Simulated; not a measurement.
Consider the redistribution: `BOCC` + `N[Si](N)(O)Cl` → `CCOBO` + `N[SiH](N)Cl`.

Program: an electronic-structure code. Geometries: PBE0-D4/def2-TZVP. ΔE: electronic, gas phase. CCSD(T)/CBS adds triple-zeta CCSD(T) − MP2 to the extrapolated MP2 energy (def2 sets, frozen cores). DFT in def2-TZVPP. B3LYP here is the variant with VWN-RPA as its local correlation; programs differ in this. One conformer a species, not always the lowest.

Question: Is it downhill or uphill in electronic energy at CCSD(T)/CBS, and by how much? (Best estimate.)

Answer: The calculation gave: Downhill: ΔE = -4.0 kcal/mol.

Question: What do these levels give: PBE-D4, r2SCAN-D4, ωB97X-V, ωB97M-V, r2SCAN, B3LYP, MP2/def2-TZVPP, SCS-MP2/def2-TZVPP, HF/def2-QZVPP, MP2/def2-QZVPP, SCS-MP2/def2-QZVPP, HF/CBS(def2)? (Estimate.)

Answer: the program gave: PBE-D4 -6.0, r2SCAN-D4 -4.8, ωB97X-V -4.5, ωB97M-V -4.4, r2SCAN -5.0, B3LYP -5.7, MP2/def2-TZVPP -4.1, SCS-MP2/def2-TZVPP -4.1, HF/def2-QZVPP -4.6, MP2/def2-QZVPP -3.8, SCS-MP2/def2-QZVPP -3.8, HF/CBS(def2) -4.6 kcal/mol.

Largest T1 diagnostic among the species: 0.013.

The D4 term adds +1.1 kcal/mol with B3LYP and +0.5 kcal/mol with PBE0; it sums over pairs of atoms, weighted by their polarisabilities, and B3LYP, whose exchange is more repulsive, gets the larger term.

Wall times of runs on species here (9 to 12 atoms): PBE0-D4/def2-TZVPP single point (4 runs), 1.1 to 5.5 s each; CCSD(T)/def2-TZVPP single point (4 runs), 36 s to 2.7 min each. They ran on 2 to 4 threads of AMD EPYC 9R45 or Arm Neoverse V1 (where recorded). Some hosts were shared, and the program was a development build.
